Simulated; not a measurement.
U12+, configuration [Hg] (the NIST ground configuration).

Method: scalar-relativistic Kohn-Sham, LB94 model potential, spin-polarised, spherical densities, finite nucleus; Fermi nuclear charge, rms radius 5.8571 fm; computed with a radial shooting solver on a logarithmic mesh with Libxc functionals.

Energy parts (eV):
kinetic: 894731.73
electron-nucleus: -1910206.14
Hartree: 268191.24
(The LB94 potential has no energy functional, so no total or exchange-correlation energy is given.)

Orbitals (lengths in bohr, moments of r in powers of bohr; <r^-3> diverges for s and p1/2):
[
 {"orbital": "1s", "occ.": "2", "eigenvalue (eV)": "-116470.2", "<r^-3>": "-", "<r>": "0.01364", "<r^4>": "1.949e-07"},
 {"orbital": "2s", "occ.": "2", "eigenvalue (eV)": "-21959.96", "<r^-3>": "-", "<r>": "0.05724", "<r^4>": "0.00002667"},
 {"orbital": "2p", "occ.": "6", "eigenvalue (eV)": "-18296.15", "<r^-3>": "47780", "<r>": "0.05331", "<r^4>": "0.00002423"},
 {"orbital": "3s", "occ.": "2", "eigenvalue (eV)": "-5699.088", "<r^-3>": "-", "<r>": "0.1477", "<r^4>": "0.0009397"},
 {"orbital": "3p", "occ.": "6", "eigenvalue (eV)": "-4681.618", "<r^-3>": "11580", "<r>": "0.1518", "<r^4>": "0.001118"},
 {"orbital": "3d", "occ.": "10", "eigenvalue (eV)": "-3794.415", "<r^-3>": "1288", "<r>": "0.1381", "<r^4>": "0.0008626"},
 {"orbital": "4s", "occ.": "2", "eigenvalue (eV)": "-1597.318", "<r^-3>": "-", "<r>": "0.3203", "<r^4>": "0.01911"},
 {"orbital": "4p", "occ.": "6", "eigenvalue (eV)": "-1265.813", "<r^-3>": "3026", "<r>": "0.3448", "<r^4>": "0.02642"},
 {"orbital": "4d", "occ.": "10", "eigenvalue (eV)": "-930.1192", "<r^-3>": "307.7", "<r>": "0.3574", "<r^4>": "0.03303"},
 {"orbital": "4f", "occ.": "14", "eigenvalue (eV)": "-574.3176", "<r^-3>": "69.31", "<r>": "0.3527", "<r^4>": "0.03746"},
 {"orbital": "5s", "occ.": "2", "eigenvalue (eV)": "-502.2725", "<r^-3>": "-", "<r>": "0.6607", "<r^4>": "0.3324"},
 {"orbital": "5p", "occ.": "6", "eigenvalue (eV)": "-397.4140", "<r^-3>": "744.8", "<r>": "0.7410", "<r^4>": "0.5346"},
 {"orbital": "5d", "occ.": "10", "eigenvalue (eV)": "-286.3355", "<r^-3>": "63.71", "<r>": "0.8531", "<r^4>": "0.9802"},
 {"orbital": "6s", "occ.": "2", "eigenvalue (eV)": "-219.0425", "<r^-3>": "-", "<r>": "1.295", "<r^4>": "4.644"},
 {"orbital": "6p", "occ.": "0", "eigenvalue (eV)": "-184.5014", "<r^-3>": "213.4", "<r>": "1.458", "<r^4>": "7.478"},
 {"orbital": "7s", "occ.": "0", "eigenvalue (eV)": "-125.4225", "<r^-3>": "-", "<r>": "2.179", "<r^4>": "36.36"}
]

The highest occupied level is 6s at -219.04 eV. Summed over all electrons, <r^2> = 21.60 bohr^2, which gives a Langevin (diamagnetic) susceptibility term of -17.1 x 10^-6 cm^3/mol. The density falls to 0.001 e/bohr^3 at r = 2.39 bohr. The electron density at the nucleus is 6.777e+06 e/bohr^3 (large components only). For comparison, the ionisation energy in NIST's Atomic Spectra Database is 210 eV (theoretical). In exact Kohn-Sham theory the highest level is minus the ionisation energy; the functional's error, spin-orbit coupling or QED terms that a run lacks, the filling of open shells and the uncertainty of a tabulated value can all part the two.

Beside tabulated values, note that scalar-relativistic runs lack spin-orbit coupling.

Time and hardware: the run behind this needed 0.32 s of wall time on one thread (processor not recorded).
